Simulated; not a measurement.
All-electron atom: At4+ in [Hg] 6p1.

Method: Dirac Kohn-Sham, PW91, spin-unpolarised, spherical densities, finite nucleus; open shells fill j = l - 1/2 first; Fermi nuclear charge, rms radius 5.5391 fm; computed with a radial shooting solver on a logarithmic mesh with Libxc functionals.

Energy parts (hartree):
total: -22918.1706
kinetic: 27019.7779
electron-nucleus: -58153.6079
Hartree: 8631.9959
exchange-correlation: -416.3365

Orbitals (lengths in bohr, moments of r in powers of bohr; <r^-3> diverges for s and p1/2; r(max) is where P^2 peaks; r(90%) holds 90 % of the orbital's charge):
orbital  occ.  eigenvalue (hartree)  r(90%)       <r^4>    r(max)  <r^-3>
1s1/2       2             -3517.677  0.0281   2.957e-07  0.009301       -
2s1/2       2             -638.4404   0.100  0.00004169   0.05456       -
2p1/2       2             -614.3906  0.0872  0.00002433   0.03964       -
2p3/2       4             -518.8288  0.0995  0.00004101   0.04771   26580
3s1/2       2             -156.9160   0.244    0.001496    0.1536       -
3p1/2       2             -145.9398   0.235    0.001286    0.1428       -
3p3/2       4             -124.3982   0.259    0.001885    0.1590    6371
3d3/2       4             -106.3942   0.233    0.001222    0.1231    1123
3d5/2       6             -101.8637   0.239    0.001368    0.1275   901.7
4s1/2       2             -38.12686   0.521     0.03197    0.3440       -
4p1/2       2             -33.29548   0.527     0.03330    0.3409       -
4p3/2       4             -27.91465   0.576     0.04773    0.3733    1601
4d3/2       4             -20.05037   0.595     0.05333    0.3632   259.1
4d5/2       6             -19.04678   0.610     0.05921    0.3728   202.9
4f5/2       6              -8.79873   0.653     0.07870    0.3253   46.56
4f7/2       8              -8.55989   0.662     0.08313    0.3297   43.96
5s1/2       2              -8.35762    1.12      0.6910    0.7370       -
5p1/2       2              -6.62768    1.20      0.8911    0.7672       -
5p3/2       4              -5.52820    1.32       1.317    0.8416   323.8
5d3/2       4              -3.05523    1.61       2.905    0.9482   38.68
5d5/2       6              -2.90851    1.66       3.290    0.9758   29.75
6s1/2       2              -2.11370    2.57       19.11     1.662       -
6p1/2       1              -1.66331    2.92       31.18     1.847       -
6p3/2       0              -1.49257    3.19       44.47     2.032   50.72
7s1/2       0              -0.90148    5.02       285.9     3.569       -
5f5/2       0              -0.82255    3.68       73.18     1.830   1.375
5f7/2       0              -0.81613    3.72       76.32     1.864   1.281

The highest occupied level is 6p1/2 at -45.261 eV. The electron density at the nucleus is 3.504e+06 e/bohr^3. The density falls to 0.001 e/bohr^3 at r = 3.41 bohr.

The run behind this needed 0.2 s (wall time) on one thread (processor not recorded).
